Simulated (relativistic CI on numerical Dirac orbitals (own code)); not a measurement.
Radial Dirac CI calculation of Gd⁶⁺: levels, rates and radial parameters.

Command:

```sh
python run_levels.py task.json out
```

Input:

```
atom Gd  Z=64  charge=6  electrons=58
nucleus A=158  rms_radius_fm=5.1569
hamiltonian dirac-coulomb  breit=on  qed=on  c_scale=1
orbitals kli  potential=per-configuration
slater_scale 1
correlation none
mixing on
configurations
  [Kr] 4d10 4f6 5s2 5p4
  [Kr] 4d10 4f5 5s 5p6
end
```

Hardware: one thread of Intel Xeon 6975P-C, on a shared host. Rates were computed among at most 200 levels.

Task: How large is the problem, and how long does it take?

Result: 4605 determinants at the lowest M give 4605 levels; 22 SCF iterations in all; about 11 s of CPU and 0.28 GiB at the peak.
